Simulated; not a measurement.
`C[SiH](Cl)[SnH3]` + `O=C=N[SiH2]Cl` → `C[SiH](Cl)N=C=O` + `Cl[SiH2][SnH3]`  (redistribution)

Calculated with an electronic-structure code (gas phase, PBE0-D4/def2-TZVP geometries, no zero-point term in ΔE). CCSD(T)/CBS adds triple-zeta CCSD(T) − MP2 to the extrapolated MP2 energy (def2 sets, frozen cores). This one scheme is used for every species. DFT in def2-TZVPP. B3LYP here is the variant with VWN-RPA as its local correlation; programs differ in this. def2 core potentials past Kr. For Sn outer-core shells are correlated without core-valence functions, which leaves a few kJ/mol of doubt a bond. Each species was taken in one conformer, which may not be the lowest.

(1) Is it downhill or uphill in electronic energy at CCSD(T)/CBS, and by how much? (Estimate.)

(2) What do these levels give: BLYP-D4, B97M-V, B3LYP-D4, ωB97M-V, PBE-QIDH, BLYP, PBE0, LC-ωPBE, CCSD/def2-SVP, SCS-MP2/def2-TZVPP, CCSD/def2-TZVPP, CCSD(T)/def2-TZVPP? (Best estimate.)

(3) What do rigid-rotor, harmonic-oscillator terms from PBE0-D4/def2-TZVP frequencies (298.15 K, 1 bar) make of the CCSD(T)/CBS value? (Estimate.)

Largest T1 diagnostic among the species: 0.014.

Answers

(1) The program gave: Downhill: ΔE = -6.5 kJ/mol.

(2) The program gave: BLYP-D4 -6.5, B97M-V -10.2, B3LYP-D4 -7.0, ωB97M-V -8.0, PBE-QIDH -7.6, BLYP -7.5, PBE0 -8.3, LC-ωPBE -8.6, CCSD/def2-SVP -8.1, SCS-MP2/def2-TZVPP -6.0, CCSD/def2-TZVPP -7.5, CCSD(T)/def2-TZVPP -7.1 kJ/mol.

(3) The program gave: ΔZPE = -0.7 kJ/mol, ΔH = -7.3 kJ/mol, ΔS = -2 J/(mol·K), ΔG = -6.6 kJ/mol. Modes under 50 cm⁻¹ make the entropy rough.

Leaving LDA and LC-ωPBE aside and taking each functional with its dispersion term where it has one, the values spread over 3.7 kJ/mol, from B97M-V to BLYP-D4.

Wall times of runs on species here (7 to 11 atoms): BLYP-D4/def2-TZVPP single point (4 runs), 2.4 to 3.3 s each; PBE0-D4/def2-TZVPP single point (4 runs), 3.5 to 5.5 s each; CCSD(T)/def2-SVP single point (4 runs), 3.6 to 7 s each; B97M-V/def2-TZVPP single point (4 runs), 9.5 to 14 s each; PBE0-D4/def2-TZVP relaxation (4 runs), 28 to 85 s each; PBE0-D4/def2-TZVP vibrational analysis (4 runs), 2.3 to 3.2 min each. They ran on 2 to 4 threads of Arm Neoverse V1 (where recorded). Some hosts were shared with other jobs. The program was a development build.
